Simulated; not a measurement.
Basis sets compared for FeCpCl(CO)(PF3) (C6H5ClF3FeOP). The state is a singlet with charge 0. Geometry r2SCAN-D4/def2-SVP. The program on 6 threads of AMD EPYC on a shared host; times are rough, and most runs start from earlier orbitals.

```xyz
18

Fe    0.384    0.192   -0.246
C    -0.983   -0.857    0.948
C    -1.117    0.555    1.152
C     0.143    1.031    1.643
C     1.048   -0.065    1.714
C     0.346   -1.238    1.283
H    -1.766   -1.525    0.585
H    -2.014    1.149    0.985
H     0.378    2.068    1.888
H     2.101   -0.017    1.988
H     0.780   -2.229    1.159
Cl    2.235   -0.760   -1.196
C     0.799    1.749   -0.927
O     1.066    2.792   -1.336
P    -0.557   -0.505   -1.944
F    -0.576   -2.066   -2.231
F    -0.132    0.001   -3.381
F    -2.132   -0.273   -2.085
```

The 6-31G sets use Cartesian d functions. A triplet lies near this restricted singlet, and broken spin symmetry wasn't tried.

Binding counts from free atoms (Fe quintet, C triplet, H doublet, Cl doublet, O triplet, P quartet, F doublet) in the same basis, without a counterpoise term.

```
           level  functions  energy (Eh)  HOMO (eV)  LUMO (eV)  binding per atom (eV)  wall time
        HF/6-31G        155   -2665.3862     -10.27       1.52                      –       13 s
 PBE-D4/def2-SVP        232   -2669.8203      -5.00      -2.91                   4.95       13 s
PBE0-D4/def2-SVP        232   -2669.8468      -6.65      -1.59                   4.67       23 s
```

Problem. Estimate the rows for HF/def2-TZVP, PBE-D4/def2-TZVP (with forces), PBE0-D4/def2-TZVP.

Solution. 
```json
{"level": "HF/def2-TZVP", "functions": "459", "energy (Eh)": "-2666.2294", "HOMO (eV)": "-9.92", "LUMO (eV)": "2.45", "binding per atom (eV)": "2.89", "wall time": "6.6 min"}
{"level": "PBE-D4/def2-TZVP (with forces)", "functions": "459", "energy (Eh)": "-2671.0113", "HOMO (eV)": "-5.26", "LUMO (eV)": "-3.11", "binding per atom (eV)": "4.90", "wall time": "30 s"}
{"level": "PBE0-D4/def2-TZVP", "functions": "459", "energy (Eh)": "-2671.0282", "HOMO (eV)": "-6.83", "LUMO (eV)": "-1.74", "binding per atom (eV)": "4.65", "wall time": "64 s"}
```
